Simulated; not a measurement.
Reactions of CH5FSeSi (`FC[Se][SiH3]`).

Gas-phase electronic energies from the program, PBE0-D4/def2-TZVP geometries. CBS: MP2 limit from def2 TZ/QZ plus the TZ coupled-cluster correction, frozen cores. This one scheme is used for every species. DFT in def2-TZVPP. For Se outer-core shells are correlated without core-valence functions, which leaves a few kJ/mol of doubt a bond. Scalar relativity is left out up to krypton. One conformer a species, not always the lowest. Close contacts that the SMILES don't draw, and that count in the energies: Al···F 2.01 Å in `FC[Se][AlH2]`.

```
                                                        reaction  B2PLYP (kJ/mol)  CCSD(T)/CBS(def2) (kJ/mol)
        `FC[Se][SiH3]` + CH₃NH₂ → `NC[Se][SiH3]` + fluoromethane               -7                         -10
               `FC[Se][SiH3]` + `[AlH3]` → `FC[Se][AlH2]` + SiH₄              -74                         -78
                       `FC[Se][SiH3]` + `BC` → `CB[Se]CF` + SiH₄              -41                         -40
                               `FC[Se][SiH3]` → `C[SiH](F)[SeH]`             -284                        -289
`FC[Se][SiH3]` + `N[SiH3]` → `N[SiH2][Se][SiH3]` + fluoromethane             -119                        -126
                      `FC[Se][SiH3]` + CH₃OH → `OC[Se]CF` + SiH₄               76                          80
                     `FC[Se][SiH3]` + NH₃ → `NC[Se][SiH3]` + H–F              -13                         -24
          `FC[Se][SiH3]` + `CC(O)F` → `CC(F)OCF` + `[SiH3][SeH]`               -7                          -4
```

Largest T1 diagnostic: 0.012, for `CB[Se]CF`.

Wall-clock times of runs on species here (2 to 12 atoms): PBE0-D4/def2-TZVPP single point (19 runs), 0.15 to 10 s each; CCSD(T)/def2-TZVPP single point (19 runs), 0.25 s to 5.4 min each; PBE0-D4/def2-TZVP relaxation (19 runs), 0.76 s to 2.7 min each; PBE0-D4/def2-TZVP vibrational analysis (14 runs), 1.2 s to 3.9 min each. They ran on 2 to 4 threads of various AMD EPYC, Arm Neoverse and Intel Xeon processors (where recorded). Some hosts were shared with other jobs. The program was a development build.
